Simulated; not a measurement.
Consider the formal exchange of groups at the Al–S bond: `C=[N][AlH][SH]` + `CCCCCC` → `C=[N][AlH][CH2]C` + `CCCCS`.

Calculated with an electronic-structure code (gas phase, PBE0-D4/def2-TZVP geometries, no zero-point term in ΔE). CCSD(T)/CBS adds triple-zeta CCSD(T) − MP2 to the extrapolated MP2 energy (def2 sets, frozen cores). Functionals use def2-TZVPP. B3LYP here is the variant with VWN-RPA as its local correlation; programs differ in this. Each species was taken in one conformer, which may not be the lowest.

| level | ΔE (kJ/mol) | difference from CCSD(T)/CBS |
| --- | --- | --- |
| PBE-D4 | 124.9 | -9.7 |
| r2SCAN-D4 | 133.3 | -1.3 |
| PBE0-D4 | 131.6 | -3.0 |
| B3LYP-D4 | 129.3 | -5.3 |
| B2PLYP | 128.7 | -5.9 |
| PBE | 120.2 | -14.4 |
| PBE0 | 127.3 | -7.3 |
| B3LYP | 122.3 | -12.3 |
| HF/def2-TZVPP | 135.4 | 0.8 |
| CCSD/def2-TZVPP | 136.3 | 1.7 |
| CCSD(T)/def2-TZVPP | 135.7 | 1.1 |
| HF/def2-QZVPP | 134.4 | -0.2 |
| MP2/def2-QZVPP | 137.3 | 2.7 |
| SCS-MP2/def2-QZVPP | 134.2 | -0.4 |
| HF/CBS(def2) | 134.3 | -0.3 |
| MP2/CBS(def2) | 137.1 | 2.5 |
| CCSD(T)/CBS | 134.6 | 0 |

Largest T1 diagnostic among the species: 0.013.

From PBE to PBE0 (25 % exact exchange), in def2-TZVPP and without D4, ΔE moves by +7.2 kJ/mol. The D4 term adds +7.0 kJ/mol with B3LYP and +4.2 kJ/mol with PBE0; it sums over pairs of atoms, weighted by their polarisabilities, and B3LYP, whose exchange is more repulsive, gets the larger term.

CCSD(T)/CBS has its own doubt, a few kJ/mol and more with outer-core shells, so smaller differences from it don't rank the levels.

Wall times of runs on species here (8 to 20 atoms): PBE-D4/def2-TZVPP single point (4 runs), 2.1 to 3.8 s each on 2 to 4 threads, plus one NVIDIA H100 GPU for one of the runs; PBE0-D4/def2-TZVP vibrational analysis (3 runs), 87 s to 4.7 min each on 2 to 4 threads. They ran on various AMD EPYC and Arm Neoverse processors. The hosts and some GPUs were shared with other jobs. The program was a development build.
